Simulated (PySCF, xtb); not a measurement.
B(H)(F)2(HOMe) (CH5BF2O), SMILES CO.FBF (of its parts, which are bonded in the computed structure), neutral, multiplicity 1.

GFN2-xTB in xtb at its own geometry gives an orbital gap of 9.35 eV and a dipole moment of 5.12 D.

Geometry: B3LYP-D3(BJ)/def2-SVP.

### Question
What does r2SCAN/def2-TZVP run with PySCF give? (An estimate is asked for; the answer gives what the named calculation found.)

### Answer
gap 7.71 eV (levels -7.76 and -0.04 eV), dipole 4.63 D.
